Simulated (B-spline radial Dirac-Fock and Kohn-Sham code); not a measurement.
Dipole and non-dipole photoemission parameters of At 3p3/2

System: the free astatine atom, configuration 1s2 2s2 2p6 3s2 3p6 3d10 4s2 4p6 4d10 4f14 5s2 5p6 5d10 6s2 6p5; threshold 3426.0 eV (tabulated edge). These are calculated numbers from an atomic code on a B-spline grid; the model is Dirac-Hartree-Slater photoionisation with a Latter tail; cross sections with all multipoles, angular parameters from the dipole term and its interference with E2.

```
hν (eV)  σ (kb)      β       γ      δ
   5030    48.0  1.446   0.073  0.019
   5450       ?      ?       ?      ?
   6000    34.2  1.570  -0.057  0.014
   7040    24.7  1.637  -0.061  0.017
 8047.8    18.6  1.673   0.007  0.022
  12000    7.52  1.713   0.487  0.035
```

Q: Give the values at 5450 eV.

A: σ = 41.3 kb, β = 1.511, γ = -0.003, δ = 0.015.
